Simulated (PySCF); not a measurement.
A side-by-side comparison of computed properties.

First species: C₈H₆ClN.
SMILES with atom numbers: `[N:1]#[C:2][C@@:3]12[CH:4]=[CH:5][C@@H:6]([CH2:7]1)[C:8]([Cl:9])=[CH:10]2` (hydrogens: H11 on C4; H12 on C5; H13 on C6; H14, H15 on C7; H16 on C10)

Second species: C6H10ClFO.
SMILES: `CC(C)[C@H](F)CC(=O)Cl`

Levels: PBE0/pcSseg-1 for HOMO energy, LUMO energy and HOMO–LUMO gap. Geometries: GFN2-xTB. All species are isolated and taken at one optimised geometry, non-relativistic unless stated. Electronic properties by PySCF.

The conformers computed, where there is a choice (atom-mapped SMILES and torsion angles):
- `[CH3:1][CH:2]([CH3:3])[C@H:4]([F:5])[CH2:6][C:7](=[O:8])[Cl:9]`: C1–C2–C4–F5 177°, C2–C4–C6–C7 -80°, C4–C6–C7–O8 134°

The conformers of `N#C[C@@]12C=C[C@@H](C1)C(Cl)=C2` aren't listed.

Values for the first species:

| Property | Result |
| --- | --- |
| HOMO energy | -7.14 eV |
| LUMO energy | -1.23 eV |
| HOMO–LUMO gap | 5.91 eV |

(1) Estimate the same properties for the second species, and the change in each.

## Answers

(1) 
```
     property     first    second  second less first
  HOMO energy  -7.14 eV  -8.71 eV           -1.57 eV
  LUMO energy  -1.23 eV  -1.29 eV           -0.06 eV
HOMO–LUMO gap   5.91 eV   7.42 eV           +1.51 eV
```

Timing: of two timed runs behind this (PBE0/pcSseg-1 NMR shielding; inputs of 16 to 19 atoms), the shorter needed 33 s of wall time and the longer 51 s, on one thread of Intel Xeon or Intel Xeon Platinum 8559C. The hosts were shared, so the times are rough.
